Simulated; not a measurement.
Reactions of `CCOBS`.

Gas-phase electronic energies from the program, PBE0-D4/def2-TZVP geometries. CBS: MP2 limit from def2 TZ/QZ plus the TZ coupled-cluster correction, frozen cores. This one scheme is used for every species. Functionals use def2-TZVPP. B3LYP here is the variant with VWN-RPA as its local correlation; programs differ in this. Each species was taken in one conformer, which may not be the lowest.

| reaction | CCSD(T)/CBS(def2) (kcal/mol) |
| --- | --- |
| `CCOBS` + CH₄ → `CBS` + `CCO` | 30.4 |
| `CCOBS` + `CB(O)[SiH3]` → `CCOBO` + `CB([SiH3])S` | -5.2 |
| `CCOBS` + H₂O → `OBS` + `CCO` | ? |
| `CCOBS` + CH₃OH → `COBS` + `CCO` | 0.5 |
| `CCOBS` + H–F → `CCOBF` + H₂S | -17.1 |
| `CCOBS` + H₂ → `BOCC` + H₂S | 12.9 |
| `CCOBS` → `COB(C)S` | ? |
| `CCOBS` + `BS` → `BSBS` + `CCO` | 17.4 |
| `CCOBS` + CH₄ → `CBOCC` + H₂S | 16.9 |
| `CCOBS` + `CB(Cl)Cl` → `CBS` + `CCOB(Cl)Cl` | ? |

Fill in the missing values. (Best estimate.)

The program gave: `CCOBS` + H₂O → `OBS` + `CCO`: +2.9 kcal/mol; `CCOBS` → `COB(C)S`: -8.7 kcal/mol; `CCOBS` + `CB(Cl)Cl` → `CBS` + `CCOB(Cl)Cl`: -1.1 kcal/mol.

Largest T1 diagnostic: 0.015, for `BSBS`.

Wall-clock times of runs on species here (2 to 14 atoms): PBE0-D4/def2-TZVPP single point (22 runs), 0.05 to 39 s each; PBE0-D4/def2-TZVP vibrational analysis (19 runs), 0.15 s to 5 min each. They ran on 2 to 4 threads of various AMD EPYC, Arm Neoverse and Intel Xeon processors (where recorded). Some hosts were shared with other jobs. The program was a development build.
